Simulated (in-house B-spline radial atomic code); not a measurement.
# Cf⁸⁺: [Ar] 3d10 4s2 (4p1/2)2 (4p3/2)3 4d10 4f14 5s2 5p6 5d10 5f6 6s2 (6p1/2)1 (6p3/2)4 (with a hole in an inner shell)

All numbers are computed (Dirac-Hartree-Fock, average of the jj configuration; Fermi nucleus of rms radius 5.84348 fm) with a radial B-spline atomic code at the basis-set limit, not measured.

Effective charges: Z_r = [3n² - l(l+1)]/(2<r>) from the radius, Z_e = n√(-2ε) from the energy, and Slater's rules. Values are occupation-weighted means over j. An effective charge above Z reflects the relativistic contraction of the inner shells.

```tsv
shell	electrons	ε (eV)	<r> (bohr)	Z_r	Z_e	Slater
1s	2	-136150	0.0124	120.97	100.03	97.70
2s	2	-26394	0.05114	117.32	88.09	93.85
2p	6	-21976	0.04843	103.25	80.38	93.85
3s	2	-7005.3	0.1335	101.15	68.07	86.75
3p	6	-5761.3	0.1382	90.45	61.73	86.75
3d	10	-4562.3	0.1279	82.11	54.94	76.85
4s	2	-2003.3	0.2878	83.40	48.54	70.60
4p	5	-1612.7	0.3078	74.71	43.55	70.60
4d	10	-1136	0.3223	65.17	36.55	59.85
4f	14	-706.86	0.3129	57.52	28.83	48.45
5s	2	-577.11	0.5871	63.87	32.56	41.20
5p	6	-436.85	0.653	55.89	28.33	41.20
5d	10	-276.14	0.7511	45.93	22.53	27.85
6s	2	-180.75	1.21	44.62	21.87	16.50
6p	5	-135.54	1.415	37.46	18.94	16.50
5f	6	-134.84	0.9462	33.29	15.74	19.25
```

The least bound orbital is 6p3/2 at -131.2 eV, and it is also the most diffuse (<r> = 1.447 bohr). The part-filled 4p shell lies below the filled 6s shell in orbital energy.

For the 1s electron the small component carries 14.8 % of the norm, the zero-frequency Breit interaction raises the level by 638.7 eV, self-energy by 455.3 eV, and vacuum polarisation lowers it by 125.2 eV.

Run time: the calculation behind this took 1.7 s (wall time) on one thread (processor not recorded).
